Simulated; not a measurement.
Reactions of C3H6FNSi, SMILES `F[SiH2]C1C=NC1`.

Isolated molecules relaxed with PBE0-D4/def2-TZVP; ΔE leaves out vibrations. CCSD(T)/CBS adds triple-zeta CCSD(T) − MP2 to the extrapolated MP2 energy (def2 sets, frozen cores). This one scheme is used for every species, atoms too. Double bonds are as drawn, so ΔE can hold a change between cis and trans. DFT in def2-TZVPP. Open shells (•) are unrestricted, without spin–orbit coupling. Spin–orbit coupling would lower the free atoms: a little for C, F, Si. Bonds to Ge, Se are less sure, by a few kJ/mol each and by 10 to 20 or more in all where they break to atoms, as the def2 sets lack core-valence functions. Scalar relativity is left out up to krypton. Each species was taken in one conformer, which may not be the lowest.

```csv
reaction,CCSD/CBS(def2) (eV),ωB97M-V (eV)
`F[SiH2]C1C=NC1` → `FC1C=NC1` + `[SiH2]`,4.66,4.57
`F[SiH2]C1C=NC1` + `O=CO` → `O=CO[SiH2]F` + `C1=NCC1`,-0.97,-0.92
`F[SiH2]C1C=NC1` + `CO[SiH2]N` → `CO[SiH2]N[SiH2]F` + `C1=NCC1`,-0.79,-0.75
`F[SiH2]C1C=NC1` → 3 C• + F• + 6 H• + N• + Si•,48.80,49.86
`F[SiH2]C1C=NC1` + `C[NH][GeH3]` → `C[N]([GeH3])[SiH2]F` + `C1=NCC1`,-0.86,-0.84
`F[SiH2]C1C=NC1` → `C=N/C(F)=C/[SiH3]`,1.77,1.67
`F[SiH2]C1C=NC1` → `C=N/C([SiH3])=C\F`,2.12,2.03
`F[SiH2]C1C=NC1` → `C1=NCC1` + `F[SiH]`,2.11,2.06
`F[SiH2]C1C=NC1` + `OC[SeH]` → `F[SiH2]OC[SeH]` + `C1=NCC1`,-1.14,-1.10
`F[SiH2]C1C=NC1` + `OC(O)F` → `OC(F)O[SiH2]F` + `C1=NCC1`,-1.13,-1.11
```

Problem. Give the CCSD(T)/CBS values in the same order. (Best estimate.)

Solution. The program gave: 4.70, -0.94, -0.76, 49.65, -0.85, 1.74, 2.09, 2.15, -1.11, -1.10 eV.

Largest T1 diagnostic: 0.016, for `O=CO`.

Wall-clock times of runs on species here (3 to 14 atoms): PBE0-D4/def2-TZVPP single point (17 runs), 0.25 to 11 s each on 2 to 4 threads, plus one NVIDIA H100 GPU for 2 of the runs; PBE0-D4/def2-TZVP vibrational analysis (11 runs), 0.9 s to 2.8 min each on 2 to 4 threads, plus one NVIDIA H100 GPU for one of the runs. They ran on various AMD EPYC, Arm Neoverse and Intel Xeon processors (where recorded). Some hosts and some GPUs were shared, and the program was a development build.
